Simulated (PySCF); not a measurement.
A species of formula C6H9NSi has this rotational fingerprint, computed with PBE0/def2-SVPD in PySCF (dipole) on a GFN2-xTB geometry, gas phase:

```
Rotational constants : A = 2693, B = 1306, C = 1024 MHz
Dipole components    : |μa| = 0.14 D, |μb| = 4.47 D, |μc| = 0.71 D
Inertial defect      : -80.79 u·Å²
κ                    : -0.66
```

Problem. Which candidate fits, each taken in the one conformer that was computed?
A. `[N:1]#[C:2][C@H:3]1[CH:4]=[C:5]([CH2:6][SiH3:7])[CH2:8]1` with C4–C5–C6–Si7 -99°
B. `[CH2:1]=[C:2]1[CH2:3][N:4]([C:5]2=[CH:6][CH2:7]2)[SiH2:8]1` with C3–N4–C5–C6 180°
C. `[SiH3:1][CH2:2][c:3]1[cH:4][cH:5][cH:6][cH:7][n:8]1` with Si1–C2–C3–C4 -87°
D. `[CH:1]1=[CH:2][SiH2:3][N:4]([C:5]2=[CH:6][CH2:7]2)[CH2:8]1` with Si3–N4–C5–C6 0°
E. `[N:1]#[C:2][C@:3]1([CH2:4][SiH3:5])[C@@H:6]2[CH2:7][C@H:8]12` with C2–C3–C4–Si5 68°

Solution. E. It is N#C[C@]1(C[SiH3])[C@@H]2C[C@@H]21, an asymmetric top, point group C1. The candidates at the same level (rigid rotor, commonest isotopes):

| SMILES | A (MHz) | B (MHz) | C (MHz) | μa (D) | μb (D) | μc (D) | Δ (u·Å²) | point group | rotor |
| --- | --- | --- | --- | --- | --- | --- | --- | --- | --- |
| C1=C[SiH2]N(C2=CC2)C1 | 3826 | 1277 | 980.5 | 1.90 | 0.71 | 0.00 | -12.35 | Cs | asymmetric top |
| [SiH3]Cc1ccccn1 | 4027 | 1051 | 948.2 | 0.81 | 1.64 | 0.07 | -73.25 | C1 | near-prolate asymmetric top |
| C=C1CN(C2=CC2)[SiH2]1 | 4309 | 1068 | 874.2 | 1.97 | 0.09 | 0.00 | -12.42 | Cs | asymmetric top |
| N#C[C@]1(C[SiH3])[C@@H]2C[C@@H]21 | 2693 | 1306 | 1024 | 0.14 | 4.47 | 0.71 | -80.79 | C1 | asymmetric top |
| N#C[C@H]1C=C(C[SiH3])C1 | 6444 | 716.2 | 706.5 | 4.47 | 0.53 | 0.83 | -68.68 | C1 | near-prolate asymmetric top |

`C1=C[SiH2]N(C2=CC2)C1` has A 42 % too high; `[SiH3]Cc1ccccn1` has A 50 % too high; `N#C[C@H]1C=C(C[SiH3])C1` has A 139 % too high; `C=C1CN(C2=CC2)[SiH2]1` has A 60 % too high. No structure here is proved a minimum.

Cost: 5 timed runs behind this (TDDFT PBE0/def2-SVPD; inputs of 17 atoms) took 34 s to 1.8 min of wall time each (median 75 s), on one thread of various Arm Neoverse and Intel Xeon processors (where recorded). Some hosts were shared with other jobs.
